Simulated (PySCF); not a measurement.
PySCF input (M06-2X/6-31G* (5d)):

```python
from pyscf import gto, dft

mol = gto.M(
    atom='''
    C    -1.27181763    0.04497988    0.05803607
    C    -0.79276306   -1.25623525   -0.06932325
    C     0.57274402   -1.36504895   -0.13660615
    C     1.30015021   -0.05938108   -0.06042966
    S    -0.00424744    1.23162066    0.10135521
    H    -2.30176463    0.35411401    0.12743714
    H    -1.45871037   -2.10793787   -0.11083390
    H     1.11161647   -2.29592116   -0.23609882
    H     1.97096976    0.00686322    0.80157416
    H     1.89596663    0.15106361   -0.95382408
    ''',
    basis='6-31g*',
    charge=0,
    spin=1,
    verbose=4,
)

mf = dft.UKS(mol, xc='m062x')
mf.grids.level = 4
mf.conv_tol = 1e-9
mf.max_cycle = 100
mf.max_memory = 1500
mf.kernel()
if not mf.converged:
    mf = mf.newton()
    mf.kernel(mf.make_rdm1())
mo, _, stable, _ = mf.stability(return_status=True)
if not stable:
    mf.kernel(mf.make_rdm1(mo, mf.mo_occ))
    stable = mf.stability(return_status=True)[2]
mf.dip_moment()
```

Output:

```
PySCF version 2.14.0

[INPUT] verbose = 4
[INPUT] num. atoms = 10
[INPUT] num. electrons = 45
[INPUT] charge = 0
[INPUT] spin (= nelec alpha-beta = 2S) = 1
[INPUT] symmetry False subgroup None
[INPUT] Mole.unit = angstrom
[INPUT] Symbol           X                Y                Z      unit          X                Y                Z       unit  Magmom
[INPUT]  1 C     -1.271817630000   0.044979880000   0.058036070000 AA   -2.403387001093   0.084999654316   0.109672277646 Bohr   0.0
[INPUT]  2 C     -0.792763060000  -1.256235250000  -0.069323250000 AA   -1.498105065072  -2.373940570525  -0.131001956565 Bohr   0.0
[INPUT]  3 C      0.572744020000  -1.365048950000  -0.136606150000 AA    1.082329337282  -2.579568662125  -0.258148210431 Bohr   0.0
[INPUT]  4 C      1.300150210000  -0.059381080000  -0.060429660000 AA    2.456927817696  -0.112213978181  -0.114195507201 Bohr   0.0
[INPUT]  5 S     -0.004247440000   1.231620660000   0.101355210000 AA   -0.008026498331   2.327425736756   0.191533588198 Bohr   0.0
[INPUT]  6 H     -2.301764630000   0.354114010000   0.127437140000 AA   -4.349704753911   0.669178495771   0.240821292698 Bohr   0.0
[INPUT]  7 H     -1.458710370000  -2.107937870000  -0.110833900000 AA   -2.756563094363  -3.983425261899  -0.209445716317 Bohr   0.0
[INPUT]  8 H      1.111616470000  -2.295921160000  -0.236098820000 AA    2.100650683856  -4.338662195994  -0.446162108133 Bohr   0.0
[INPUT]  9 H      1.970969760000   0.006863220000   0.801574160000 AA    3.724593046200   0.012969606133   1.514755630928 Bohr   0.0
[INPUT] 10 H      1.895966630000   0.151063610000  -0.953824080000 AA    3.582857672015   0.285468850288  -1.802466282215 Bohr   0.0

nuclear repulsion = 208.174962063219
number of shells = 42
number of NR pGTOs = 179
number of NR cGTOs = 84
basis = 6-31g*
ecp = {}

******** <class 'pyscf.dft.uks.UKS'> ********
method = UKS
initial guess = minao
damping factor = 0
level_shift factor = 0
DIIS = <class 'pyscf.scf.diis.CDIIS'>
diis_start_cycle = 1
diis_space = 8
diis_damp = 0
SCF conv_tol = 1e-09
SCF conv_tol_grad = None
SCF max_cycles = 100
direct_scf = True
direct_scf_tol = 1e-13
number electrons alpha = 23  beta = 22
XC library pyscf.dft.libxc version 7.1.2
    S. Lehtola, C. Steigemann, M. J. T. Oliveira, and M. A. L. Marques,  SoftwareX 7, 1–5 (2018)
XC functionals = m062x
    Y. Zhao and D. G. Truhlar,  Theor. Chem. Acc. 120, 215 (2008)
    Y. Zhao and D. G. Truhlar,  Theor. Chem. Acc. 120, 215 (2008)
radial grids:
    Treutler-Ahlrichs [JCP 102, 346 (1995); DOI:10.1063/1.469408] (M4) radial grids

becke partition: Becke, JCP 88, 2547 (1988); DOI:10.1063/1.454033
pruning grids: <function nwchem_prune>
grids dens level: 4
symmetrized grids: False
atomic radii adjust function: <function treutler_atomic_radii_adjust>
small_rho_cutoff = 0
Set gradient conv threshold to 3.16228e-05
tot grids = 221664
init E= -554.371859301575
  alpha nocc = 23  HOMO = -0.136520508516585  LUMO = -0.0064753845124037
  beta  nocc = 22  HOMO = -0.293899668677585  LUMO = -0.136520508516585

WARN: HOMO -0.136520508516585 >= LUMO -0.136520508516585

cycle= 1 E= -553.424576127811  delta_E= 0.947  |g|= 0.167  |ddm|= 2.24
  alpha nocc = 23  HOMO = -0.17448477665358  LUMO = 0.0769316224421046
  beta  nocc = 22  HOMO = -0.266555579472891  LUMO = -0.0157009212685861
  HOMO = -0.174484776654  LUMO = -0.0157009212686  gap/eV = 4.32073
cycle= 2 E= -553.440051613924  delta_E= -0.0155  |g|= 0.109  |ddm|= 0.329
  alpha nocc = 23  HOMO = -0.193862350924195  LUMO = 0.0740416568780553
  beta  nocc = 22  HOMO = -0.290139060924261  LUMO = -0.0309854264298353
  HOMO = -0.193862350924  LUMO = -0.0309854264298  gap/eV = 4.43211
cycle= 3 E= -553.446192926606  delta_E= -0.00614  |g|= 0.0307  |ddm|= 0.138
  alpha nocc = 23  HOMO = -0.195415733665276  LUMO = 0.0701004164976462
  beta  nocc = 22  HOMO = -0.290235796426469  LUMO = -0.0272094578566087
  HOMO = -0.195415733665  LUMO = -0.0272094578566  gap/eV = 4.57713
cycle= 4 E= -553.446939393243  delta_E= -0.000746  |g|= 0.0107  |ddm|= 0.0497
  alpha nocc = 23  HOMO = -0.194836242566929  LUMO = 0.0736324814575919
  beta  nocc = 22  HOMO = -0.288216467568164  LUMO = -0.0244645616694106
  HOMO = -0.194836242567  LUMO = -0.0244645616694  gap/eV = 4.63605
cycle= 5 E= -553.447074546179  delta_E= -0.000135  |g|= 0.0047  |ddm|= 0.0213
  alpha nocc = 23  HOMO = -0.196080235917127  LUMO = 0.0732870200898486
  beta  nocc = 22  HOMO = -0.288997743769174  LUMO = -0.0236853327535362
  HOMO = -0.196080235917  LUMO = -0.0236853327535  gap/eV = 4.69110
cycle= 6 E= -553.447122895207  delta_E= -4.83e-05  |g|= 0.00274  |ddm|= 0.0129
  alpha nocc = 23  HOMO = -0.19656303257607  LUMO = 0.0732493984425093
  beta  nocc = 22  HOMO = -0.28913758101928  LUMO = -0.0230430500059779
  HOMO = -0.196563032576  LUMO = -0.023043050006  gap/eV = 4.72172
cycle= 7 E= -553.447135726478  delta_E= -1.28e-05  |g|= 0.00133  |ddm|= 0.00754
  alpha nocc = 23  HOMO = -0.196647285895998  LUMO = 0.0734213257582939
  beta  nocc = 22  HOMO = -0.289068280966332  LUMO = -0.0228133572779305
  HOMO = -0.196647285896  LUMO = -0.0228133572779  gap/eV = 4.73026
cycle= 8 E= -553.447137582122  delta_E= -1.86e-06  |g|= 0.000385  |ddm|= 0.00269
  alpha nocc = 23  HOMO = -0.196664054785015  LUMO = 0.0734487394332293
  beta  nocc = 22  HOMO = -0.289085178602162  LUMO = -0.0227565540175059
  HOMO = -0.196664054785  LUMO = -0.0227565540175  gap/eV = 4.73226
cycle= 9 E= -553.44713780696  delta_E= -2.25e-07  |g|= 0.000158  |ddm|= 0.000985
  alpha nocc = 23  HOMO = -0.196678946505299  LUMO = 0.0734376743554308
  beta  nocc = 22  HOMO = -0.289101057892366  LUMO = -0.0227671037593993
  HOMO = -0.196678946505  LUMO = -0.0227671037594  gap/eV = 4.73238
cycle= 10 E= -553.447137853522  delta_E= -4.66e-08  |g|= 8.92e-05  |ddm|= 0.000379
  alpha nocc = 23  HOMO = -0.196675723646651  LUMO = 0.0734412899779371
  beta  nocc = 22  HOMO = -0.289098704175543  LUMO = -0.0227618002612808
  HOMO = -0.196675723647  LUMO = -0.0227618002613  gap/eV = 4.73244
cycle= 11 E= -553.447137881574  delta_E= -2.81e-08  |g|= 3.39e-05  |ddm|= 0.00039
  alpha nocc = 23  HOMO = -0.196673817027039  LUMO = 0.0734461193219893
  beta  nocc = 22  HOMO = -0.289090923345122  LUMO = -0.0227584556495444
  HOMO = -0.196673817027  LUMO = -0.0227584556495  gap/eV = 4.73248
cycle= 12 E= -553.447137888151  delta_E= -6.58e-09  |g|= 1.91e-05  |ddm|= 0.000216
  alpha nocc = 23  HOMO = -0.196674287493571  LUMO = 0.0734455708007529
  beta  nocc = 22  HOMO = -0.289091920111399  LUMO = -0.0227578994367272
  HOMO = -0.196674287494  LUMO = -0.0227578994367  gap/eV = 4.73251
cycle= 13 E= -553.447137889121  delta_E= -9.71e-10  |g|= 1.16e-05  |ddm|= 7.11e-05
  alpha nocc = 23  HOMO = -0.196675448402135  LUMO = 0.0734438248333205
  beta  nocc = 22  HOMO = -0.289090506558977  LUMO = -0.0227584799250731
  HOMO = -0.196675448402  LUMO = -0.0227584799251  gap/eV = 4.73252
Extra cycle  E= -553.447137889323  delta_E= -2.01e-10  |g|= 9.98e-06  |ddm|= 2.7e-05
converged SCF energy = -553.447137889323  <S^2> = 0.77049249  2S+1 = 2.0203886
uhf_internal: lowest eigs of H = [0.20103592 0.2690934  0.30278218]
<class 'pyscf.dft.uks.UKS'> wavefunction is stable in the internal stability analysis
Dipole moment(X, Y, Z, Debye):  0.40881, -1.16252, -0.11299
```

The geometry given is a B3LYP-D3(BJ)/def2-TZVP minimum. The last value printed as the alpha LUMO, 0.0734 hartree, is in fact the second empty beta level; the alpha LUMO lies at 0.0703 hartree.
